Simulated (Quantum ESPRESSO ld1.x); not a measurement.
Question: These are the eigenvalues of the occupied orbitals of an atom or ion with whole-number occupations (hartree). Method: Dirac Kohn-Sham, LDA (Slater exchange, Perdew-Zunger correlation), spin-unpolarised, spherical densities, point nucleus; computed with ld1.x of Quantum ESPRESSO 7.5.

orbital  eigenvalue
1s1/2      -4379.16
2s1/2      -1106.29
6f5/2      -103.518

Which element is it, and in what charge state? The configuration may be excited. Open shells, if any, fill j = l - 1/2 first.

Answer: Z = 89, actinium, charge +85: Ac85+ in [He] 2s1 6f1. The list shows which subshells hold electrons but not how many an open one holds; the 1s level, -4379.2 hartree, gives Z - s = 93.6 by -(Z - s)^2/2, which with screening and relativity narrows Z to a few neighbours, and the depths of the outer levels then fix element, charge and occupations together.

The calculation behind this took 0.61 s on one thread (processor not recorded).
